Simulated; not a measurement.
Species: Rb2+. Configuration: [Ar] 3d10 4s2 4p5 (the NIST ground configuration). Calculated with a radial shooting solver on a logarithmic mesh with Libxc functionals: scalar-relativistic Kohn-Sham, PBE, spin-polarised, spherical densities, point nucleus; open shells are filled with parallel spins first (spin-orbit coupling, left out, can overturn this in heavy ions).

Radial electron density D(r) = 4 pi r^2 rho(r):

```
   r/bohr * D(r) (the largest magnitude, 55, reaches the edge; | marks zero)
 0.001538 |*
 0.002003 | *
 0.002608 |  *
 0.003396 |    *
 0.004423 |      *
 0.005759 |          *
 0.007499 |               *
 0.009764 |                     *
  0.01271 |                             *
  0.01656 |                                     *
  0.02156 |                                           *
  0.02807 |                                             *
  0.03655 |                                           *
  0.04722 |                                       *
  0.06148 |                                     *
  0.08006 |                                           *
   0.1042 |                                                    *
   0.1357 |                                                      *
   0.1768 |                                            *
   0.2302 |                                *
   0.2997 |                                *
   0.3902 |                                      *
   0.5081 |                                  *
   0.6617 |                    *
   0.8616 |         *
    1.113 |      *
    1.449 |     *
    1.887 |  *
    2.457 |*
    3.199 *
    4.166 *
    5.425 *
```

D(r) has 3 maxima, at r = 0.0283, 0.126, 0.413 bohr, and minima at 0.0581, 0.264 bohr, inside which lie 2.06, 11.06 electrons.

Time and hardware: the run behind this needed 0.17 s on one thread (processor not recorded).
